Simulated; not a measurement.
H6InN (SMILES N.[InH3]) moved off its minimum; all values from the program, cores frozen in correlated methods. Elements past Kr take the def2 small-core potentials, without spin–orbit coupling.
(charge 0, multiplicity 1)
```xyz
8

In    -0.40653     0.00368     0.36979
H      0.47902    -0.87609     1.44848
H     -0.82383     1.63298     0.39246
H     -1.38431    -1.11392    -0.82687
N      1.61957     0.29576    -1.20136
H      1.30470     0.52251    -1.97876
H      2.17098    -0.71412    -1.58878
H      2.31493     0.81207    -0.68260
```

Question: Give the forces (eV/Å), the total energy and the dipole at CCSD(T)/def2-TZVPPD.

Answer: 
| atom | Fx | Fy | Fz |
|---|---|---|---|
| In1 | -0.755 | -1.068 | -2.030 |
| H2 | 0.751 | -0.651 | 1.147 |
| H3 | -0.183 | 0.911 | 0.084 |
| H4 | 0.506 | 0.700 | 0.641 |
| N5 | 4.971 | -8.289 | 7.808 |
| H6 | -3.374 | 4.284 | -8.936 |
| H7 | -1.930 | 3.575 | 2.109 |
| H8 | 0.015 | 0.538 | -0.823 |
Energy -247.4701 hartree, dipole 4.14 D.
